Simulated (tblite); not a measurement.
Compound: C₃H₁₂GeNSi (doublet state).
SMILES with atom numbers: `[CH3:1][Si:2]([CH3:3])([CH3:4])[NH:5][GeH2:6]` (hydrogens: H7, H8, H9 on C1; H10, H11, H12 on C3; H13, H14, H15 on C4; H16 on N5; H17, H18 on Ge6)

Computed with GFN2-xTB (tblite), gas phase: L-BFGS steps from a force-field or distance-geometry start until the largest atomic force falls under 0.01 eV/Å.

Step 31: E = -519.3920 eV
```
atom  x, y, z in Å  |  force x, y, z in eV/Å
C1     -1.4937    0.1073   -1.6280   -0.025   0.003  -0.030
Si2    -0.3652   -0.0378   -0.1057    0.140   0.056   0.005
C3     -1.1908    0.7161    1.4425   -0.053   0.014   0.049
C4      0.1574   -1.8409    0.1751    0.001  -0.059   0.019
N5      1.1260    0.8227   -0.4122    0.059   0.091   0.021
Ge6     2.5344    0.9706    0.7903   -0.042   0.001  -0.061
H7     -1.0203   -0.3218   -2.5057   -0.021   0.018   0.006
H8     -1.7502    1.1372   -1.8588    0.008  -0.030   0.025
H9     -2.4187   -0.4335   -1.4539    0.010   0.030  -0.033
H10    -1.4258    1.7681    1.2974   -0.007  -0.038  -0.037
H11    -0.5264    0.6537    2.3017    0.000  -0.040  -0.028
H12    -2.1143    0.2056    1.6964   -0.001   0.001   0.014
H13    -0.6927   -2.4869    0.3719    0.025  -0.001   0.015
H14     0.8467   -1.9192    1.0120   -0.049   0.003  -0.013
H15     0.6705   -2.2198   -0.7043   -0.017  -0.023   0.027
H16     1.0181    1.6397   -0.9976   -0.016  -0.049   0.056
H17     3.1009   -0.4962    0.7184   -0.049   0.038  -0.007
H18     3.5351    1.7413   -0.1513    0.038  -0.015  -0.030
```

Step 32: E = -519.3940 eV
```
atom  x, y, z in Å  |  force x, y, z in eV/Å
C1     -1.4886    0.1109   -1.6263   -0.028   0.006  -0.039
Si2    -0.3643   -0.0381   -0.1020    0.140   0.025  -0.011
C3     -1.1962    0.7111    1.4440   -0.058   0.030   0.069
C4      0.1569   -1.8423    0.1785    0.010  -0.070   0.019
N5      1.1256    0.8228   -0.4174    0.020   0.114   0.007
Ge6     2.5344    0.9764    0.7795   -0.003   0.016  -0.030
H7     -1.0108   -0.3151   -2.5034   -0.034   0.017   0.010
H8     -1.7401    1.1430   -1.8535   -0.003  -0.040   0.020
H9     -2.4157   -0.4288   -1.4581    0.023   0.040  -0.038
H10    -1.4330    1.7623    1.2997   -0.009  -0.014  -0.047
H11    -0.5354    0.6512    2.3053    0.023  -0.046  -0.012
H12    -2.1199    0.2014    1.6985   -0.001  -0.017  -0.005
H13    -0.6938   -2.4890    0.3743    0.041   0.019   0.016
H14     0.8469   -1.9217    1.0154   -0.063   0.004  -0.021
H15     0.6704   -2.2222   -0.7008   -0.023  -0.013   0.032
H16     1.0125    1.6432   -0.9984   -0.017  -0.082   0.067
H17     3.1012   -0.4872    0.7217   -0.053   0.007  -0.003
H18     3.5411    1.7281   -0.1686    0.034   0.003  -0.034
```

Step 33: E = -519.3960 eV
```
atom  x, y, z in Å  |  force x, y, z in eV/Å
C1     -1.4826    0.1156   -1.6252   -0.010   0.007  -0.023
Si2    -0.3625   -0.0382   -0.0970    0.085  -0.014  -0.021
C3     -1.2043    0.7059    1.4475   -0.034   0.027   0.053
C4      0.1565   -1.8448    0.1824    0.013  -0.047   0.011
N5      1.1255    0.8242   -0.4185   -0.022   0.097   0.000
Ge6     2.5371    0.9844    0.7677    0.049   0.046   0.006
H7     -1.0003   -0.3067   -2.5015   -0.037   0.012   0.005
H8     -1.7290    1.1496   -1.8486   -0.014  -0.034   0.014
H9     -2.4123   -0.4221   -1.4651    0.031   0.040  -0.033
H10    -1.4428    1.7559    1.3025   -0.010   0.013  -0.050
H11    -0.5461    0.6474    2.3100    0.040  -0.043   0.008
H12    -2.1279    0.1966    1.7024   -0.001  -0.037  -0.026
H13    -0.6937   -2.4925    0.3775    0.038   0.031   0.017
H14     0.8464   -1.9244    1.0189   -0.058   0.001  -0.010
H15     0.6704   -2.2249   -0.6964   -0.022  -0.009   0.025
H16     1.0088    1.6433   -1.0000   -0.024  -0.072   0.052
H17     3.1002   -0.4759    0.7243   -0.052  -0.037   0.005
H18     3.5477    1.7131   -0.1925    0.027   0.019  -0.034
```

Step 34: E = -519.3975 eV
```
atom  x, y, z in Å  |  force x, y, z in eV/Å
C1     -1.4777    0.1198   -1.6251    0.016   0.004   0.003
Si2    -0.3605   -0.0385   -0.0926    0.010  -0.035  -0.018
C3     -1.2121    0.7021    1.4517    0.005   0.009   0.014
C4      0.1564   -1.8474    0.1854    0.009  -0.005   0.000
N5      1.1253    0.8265   -0.4152   -0.040   0.052   0.012
Ge6     2.5423    0.9922    0.7597    0.076   0.068   0.021
H7     -0.9925   -0.2994   -2.5008   -0.029   0.004  -0.005
H8     -1.7208    1.1546   -1.8456   -0.017  -0.013   0.011
H9     -2.4094   -0.4157   -1.4726    0.026   0.028  -0.019
H10    -1.4516    1.7513    1.3048   -0.008   0.022  -0.042
H11    -0.5547    0.6435    2.3146    0.040  -0.032   0.017
H12    -2.1354    0.1923    1.7062    0.004  -0.046  -0.041
H13    -0.6923   -2.4958    0.3804    0.015   0.030   0.019
H14     0.8455   -1.9265    1.0215   -0.036  -0.002   0.013
H15     0.6706   -2.2271   -0.6927   -0.012  -0.012   0.009
H16     1.0075    1.6401   -1.0020   -0.033  -0.029   0.023
H17     3.0983   -0.4671    0.7256   -0.047  -0.071   0.014
H18     3.5524    1.7012   -0.2151    0.021   0.029  -0.031
```

Problem. Estimate the geometry and energy of step 35. (The exact step hangs on the optimiser's Hessian estimate; all steps are aligned on step 34, rigid shifts and turns removed.)

Solution. E = -519.3986 eV, largest force 0.100 eV/Å
```
atom  x, y, z in Å  |  force x, y, z in eV/Å
C1     -1.4738    0.1231   -1.6252    0.032   0.003   0.021
Si2    -0.3592   -0.0392   -0.0893   -0.047  -0.034  -0.004
C3     -1.2180    0.6997    1.4554    0.035  -0.011  -0.023
C4      0.1567   -1.8493    0.1876    0.003   0.028  -0.007
N5      1.1247    0.8291   -0.4102   -0.035   0.010   0.034
Ge6     2.5486    0.9994    0.7549    0.070   0.069   0.017
H7     -0.9875   -0.2938   -2.5008   -0.014  -0.003  -0.016
H8     -1.7155    1.1581   -1.8439   -0.013   0.010   0.011
H9     -2.4070   -0.4103   -1.4792    0.013   0.011  -0.001
H10    -1.4587    1.7486    1.3061   -0.001   0.012  -0.029
H11    -0.5606    0.6402    2.3186    0.027  -0.017   0.011
H12    -2.1412    0.1885    1.7087    0.015  -0.044  -0.049
H13    -0.6906   -2.4982    0.3829   -0.013   0.022   0.019
H14     0.8444   -1.9281    1.0236   -0.010  -0.004   0.034
H15     0.6707   -2.2289   -0.6900   -0.001  -0.016  -0.006
H16     1.0067    1.6360   -1.0039   -0.038   0.014  -0.004
H17     3.0959   -0.4618    0.7263   -0.042  -0.083   0.022
H18     3.5555    1.6931   -0.2334    0.021   0.036  -0.031
```

The energy changes by -0.0011 eV. The first-order estimate −F·Δx gives -0.0015 eV and the mean of the old and new forces, exact on a quadratic surface, -0.0011 eV. The step makes an angle of 77° with the force vector and moves no atom by more than 0.020 Å.

The cost below is that of the whole relaxation. On one thread, Arm Neoverse V1 (aarch64), no GPU (shared host), this took 0.51 s.
